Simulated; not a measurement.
Problem. Neutral curium, 96 electrons, occupied as [Rn] 5f7 6d1 7s2 (the NIST ground configuration). Calculated with a radial shooting solver on a logarithmic mesh with Libxc functionals: Dirac Kohn-Sham, Slater X-alpha with alpha = 0.978, spin-unpolarised, spherical densities, finite nucleus; open shells fill j = l - 1/2 first; Fermi nuclear charge, rms radius 5.8153 fm. Some entries of the table are withheld. Estimate them.

orbital,occ.,eigenvalue (Ry),<r^2> (bohr^2)
1s1/2,2,-9467.173,0.0002314
2s1/2,2,(1),0.003375
2p1/2,2,-1746.418,0.002294
2p3/2,4,-1395.079,0.003450
3s1/2,2,-463.5436,0.02182
3p1/2,2,-436.5508,(2)
3p3/2,4,-354.4602,(3)
3d3/2,4,(4),0.01897
3d5/2,6,(5),0.02056
4s1/2,2,-122.0643,0.09988
4p1/2,2,-109.5116,0.09875
4p3/2,4,-87.52631,0.1249
4d3/2,4,-67.33770,0.1224
4d5/2,6,-63.32668,0.1305
4f5/2,6,-36.64491,(6)
4f7/2,8,-35.54990,(7)
5s1/2,2,-28.09057,0.4150
5p1/2,2,(8),0.4444
5p3/2,4,(9),0.5625
5d3/2,4,-9.88064,0.6887
5d5/2,6,-9.04593,0.7376
6s1/2,2,-4.35875,1.972
6p1/2,2,-2.81758,2.438
6p3/2,4,-1.89445,3.329
5f5/2,6,-0.86391,1.610
5f7/2,1,-0.74989,1.712
7s1/2,2,-0.39246,14.80
6d3/2,1,-0.27363,8.895
6d5/2,0,-0.22005,10.31

Solution. 
(1) 2s1/2 eigenvalue (Ry): -1803.536
(2) 3p1/2 <r^2> (bohr^2): 0.01945
(3) 3p3/2 <r^2> (bohr^2): 0.02548
(4) 3d3/2 eigenvalue (Ry): -310.9534
(5) 3d5/2 eigenvalue (Ry): -294.6383
(6) 4f5/2 <r^2> (bohr^2): 0.1202
(7) 4f7/2 <r^2> (bohr^2): 0.1240
(8) 5p1/2 eigenvalue (Ry): -22.98606
(9) 5p3/2 eigenvalue (Ry): -17.45643

Time and hardware: the calculation behind this took 0.27 s on one thread (processor not recorded).
